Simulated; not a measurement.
Reaction (ligand exchange at the Si–C bond): `C=CC[SiH](OC)OC` + HI → `CO[SiH](I)OC` + propene

Program: an electronic-structure code. Geometries: PBE0-D4/def2-TZVP. ΔE: electronic, gas phase. CCSD(T)/CBS is the MP2 limit (def2-TZVPP, def2-QZVPP) plus CCSD(T) − MP2 in def2-TZVPP, frozen cores. DFT in def2-TZVPP. B3LYP here is the variant with VWN-RPA as its local correlation; programs differ in this. def2 core potentials past Kr. For I outer-core shells are correlated without core-valence functions, which leaves a few kJ/mol of doubt a bond. Each species was taken in one conformer, which may not be the lowest.

**Question.** Is it downhill or uphill in electronic energy at CCSD(T)/CBS, and by how much? (Best estimate.)

**Answer.** Computed: Downhill: ΔE = -24.0 kcal/mol.

**Question.** What do these levels give: PBE-D4, PBE0-D4, B3LYP-D4, B2PLYP, PBE, HF/def2-TZVPP, MP2/def2-TZVPP, SCS-MP2/def2-TZVPP, CCSD/def2-TZVPP, MP2/def2-QZVPP, HF/CBS(def2), MP2/CBS(def2)? (Estimate.)

**Answer.** The program gave: PBE-D4 -23.1, PBE0-D4 -23.4, B3LYP-D4 -23.0, B2PLYP -23.6, PBE -23.6, HF/def2-TZVPP -24.8, MP2/def2-TZVPP -23.9, SCS-MP2/def2-TZVPP -23.3, CCSD/def2-TZVPP -21.7, MP2/def2-QZVPP -25.3, HF/CBS(def2) -24.9, MP2/CBS(def2) -26.2 kcal/mol.

Largest T1 diagnostic among the species: 0.011.

In def2-TZVPP, CCSD(T) changes the Hartree–Fock value by +3.1 kcal/mol (the triples alone add +0.1 kcal/mol) and MP2 changes it by +0.8 kcal/mol.

Wall times of runs on species here (2 to 20 atoms): CCSD(T)/def2-QZVPP single point, 2.6 s on 2 threads; PBE0-D4/def2-TZVP relaxation (4 runs), 2 to 71 s each on 2 to 3 threads, plus one NVIDIA H100 GPU for 2 of the runs. The processor was AMD EPYC 7R13 (where recorded). Some hosts and some GPUs were shared with other jobs. The program was a development build.
